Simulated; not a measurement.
The numbers below are computed, except where a source is named.
All-electron atom: the tin ion Sn13+ in [Kr] 4f1 (not the ground configuration). Level of theory: Dirac Kohn-Sham, BLYP, spin-unpolarised, spherical densities, finite nucleus; open shells fill j = l - 1/2 first; Fermi nuclear charge, rms radius 4.6519 fm (a radial shooting solver on a logarithmic mesh with Libxc functionals).

Unscreened Slater integrals over Kohn-Sham orbitals (eV). Large and small components are both included. Empty in this configuration: 4f7/2.

| integral | value |
|---|---|
| F0(4f5/2,4f5/2) | 26.095 |
| F2(4f5/2,4f5/2) | 13.608 |
| F4(4f5/2,4f5/2) | 8.8305 |
| F0(4f5/2,4p3/2) | 27.878 |
| F2(4f5/2,4p3/2) | 14.395 |
| G2(4f5/2,4p3/2) | 12.861 |
| G4(4f5/2,4p3/2) | 8.9915 |
| F0(4f5/2,4p1/2) | 28.177 |
| G2(4f5/2,4p1/2) | 13.008 |
| F0(4f5/2,4s1/2) | 28.530 |
| G3(4f5/2,4s1/2) | 10.703 |
| F0(4f5/2,4f7/2) | 26.069 |
| F2(4f5/2,4f7/2) | 13.599 |
| F4(4f5/2,4f7/2) | 8.8256 |
| G2(4f5/2,4f7/2) | 13.582 |
| G4(4f5/2,4f7/2) | 8.8153 |
| G6(4f5/2,4f7/2) | 6.4348 |
| F0(4p3/2,4p3/2) | 30.295 |
| F2(4p3/2,4p3/2) | 16.014 |
| F0(4p3/2,4p1/2) | 30.671 |
| G2(4p3/2,4p1/2) | 16.149 |
| F0(4p3/2,4s1/2) | 31.093 |
| G1(4p3/2,4s1/2) | 21.200 |
| F0(4p3/2,4f7/2) | 27.846 |
| F2(4p3/2,4f7/2) | 14.381 |
| G2(4p3/2,4f7/2) | 12.857 |
| G4(4p3/2,4f7/2) | 8.9886 |
| F0(4p1/2,4p1/2) | 31.068 |
| F0(4p1/2,4s1/2) | 31.509 |
| G1(4p1/2,4s1/2) | 21.558 |
| F0(4p1/2,4f7/2) | 28.143 |
| G4(4p1/2,4f7/2) | 9.0493 |
| F0(4s1/2,4s1/2) | 31.980 |
| F0(4s1/2,4f7/2) | 28.495 |
| G3(4s1/2,4f7/2) | 10.692 |
| F0(4f7/2,4f7/2) | 26.043 |
| F2(4f7/2,4f7/2) | 13.590 |
| F4(4f7/2,4f7/2) | 8.8208 |
| F6(4f7/2,4f7/2) | 6.4390 |

The calculation behind this took 0.06 s of wall time on one thread (processor not recorded).
